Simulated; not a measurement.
`CCCN` + `[OH][Al]([OH])[F]` → `C[O][Al]([OH])[F]` + `CCN`  (substitution at a C–C bond)

Gas-phase electronic energies from the program, PBE0-D4/def2-TZVP geometries. CCSD(T)/CBS is the MP2 limit (def2-TZVPP, def2-QZVPP) plus CCSD(T) − MP2 in def2-TZVPP, frozen cores. This one scheme is used for every species. DFT in def2-TZVPP. One conformer a species, not always the lowest.

`CCCN`:

Z-matrix (Å, degrees):
```
C
C 1 1.519
H 1 1.092 2 111.5
H 1 1.094 2 111.0 3 120.1
H 1 1.093 2 111.6 3 -119.8
C 2 1.526 1 113.6 3 -178.9
H 2 1.097 1 109.8 3 58.9
H 2 1.096 1 109.6 3 -57.3
N 6 1.453 2 116.6 1 -62.5
H 6 1.096 2 109.2 1 59.7
H 6 1.095 2 109.1 1 175.1
H 9 1.013 6 110.6 2 -56.5
H 9 1.012 6 110.9 2 62.0
```

`[OH][Al]([OH])[F]`:

```xyz
6

O    -0.751    0.019   -1.419
Al   -0.065   -0.089    0.111
O     1.336    0.782    0.425
F    -0.752   -1.029    1.277
H    -1.546   -0.449   -1.665
H     1.778    0.766    1.272
```

`C[O][Al]([OH])[F]`:

Cartesian coordinates in Å:
```
C -0.185 1.078 1.180
O -0.531 -0.197 0.715
Al -0.157 -1.102 -0.635
O 0.866 -0.490 -1.824
F -0.810 -2.603 -0.778
H 0.308 0.997 2.153
H -1.087 1.684 1.306
H 0.490 1.605 0.496
H 1.108 -0.972 -2.613
```

`CCN`:

Cartesian coordinates in Å:
```
C 1.071 0.027 0.047
C -0.335 0.357 -0.430
N -1.415 -0.323 0.265
H 1.827 0.575 -0.522
H 1.280 -1.042 -0.062
H 1.196 0.284 1.103
H -0.425 0.124 -1.496
H -0.509 1.435 -0.344
H -1.385 -0.109 1.255
H -1.307 -1.328 0.184
```

Task: Is it downhill or uphill in electronic energy at CCSD(T)/CBS, and by how much? (Estimate.)

Result: Computed: Uphill: ΔE = +61.5 kJ/mol.

Task: What do these levels give: PBE-D4, r2SCAN-D4, PBE0-D4, ωB97M-V, r2SCAN, PBE0, HF/def2-TZVPP, MP2/def2-TZVPP, SCS-MP2/def2-TZVPP, MP2/def2-QZVPP, SCS-MP2/def2-QZVPP, CCSD/CBS(def2)? (Estimate.)

Result: The calculation gave: PBE-D4 56.8, r2SCAN-D4 57.1, PBE0-D4 57.9, ωB97M-V 58.1, r2SCAN 56.6, PBE0 56.4, HF/def2-TZVPP 43.6, MP2/def2-TZVPP 65.8, SCS-MP2/def2-TZVPP 59.1, MP2/def2-QZVPP 66.5, SCS-MP2/def2-QZVPP 60.0, CCSD/CBS(def2) 59.9 kJ/mol.

Largest T1 diagnostic among the species: 0.012.

In def2-TZVPP, CCSD(T) changes the Hartree–Fock value by +16.3 kJ/mol (the triples alone add +1.6 kJ/mol) and MP2 changes it by +22.2 kJ/mol.

Wall-clock times of runs on species here (6 to 13 atoms): PBE-D4/def2-TZVPP single point (4 runs), 1.2 to 3.2 s each on 2 to 4 threads; r2SCAN-D4/def2-TZVPP single point (4 runs), 2 to 6 s each on 2 to 4 threads; wB97M-V/def2-TZVPP single point (4 runs), 4.1 to 15 s each on 2 to 4 threads; MP2/def2-QZVPP single point (3 runs), 8.5 to 22 s each on 2 to 4 threads; CCSD(T)/def2-QZVPP single point, 19 s on one NVIDIA H100 GPU, with 2 threads; PBE0-D4/def2-TZVP vibrational analysis (3 runs), 47 s to 4 min each on 2 threads. The processor was Arm Neoverse V2 (where recorded). Some hosts and some GPUs were shared with other jobs. The program was a development build.
